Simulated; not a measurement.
Trial structure: MoO3, start shape: pyramidal, angles summing to 284°.

```xyz
4

Mo     0.0000     0.0000     0.7963
O      1.6990     0.0000    -0.2654
O     -0.8495     1.4714    -0.2654
O     -0.8495    -1.4714    -0.2654
```
Charge 0, spin multiplicity 1.

Calculation: PBE0/def2-TZVP with def2 ECPs, restricted.

After 8 energy evaluations the energy has fallen by 585.4 kJ/mol and the intended bonds are there, in a shape that is pyramidal, angles summing to 331°. The end point (C3v): minimum.

Final geometry:
```xyz
4

Mo     0.0000     0.0000     0.4054
O      1.6037     0.0000    -0.1351
O     -0.8018     1.3888    -0.1351
O     -0.8018    -1.3888    -0.1351
```

Bonds are judged by distance (1.2 times the sum of covalent radii, 1.32 for bridging hydrogen, 1.5 where pieces are held stiffly; atoms across a flat four-ring of two O, N, S or halogen bridges, and doubly bridged s-block atoms, are not joined).
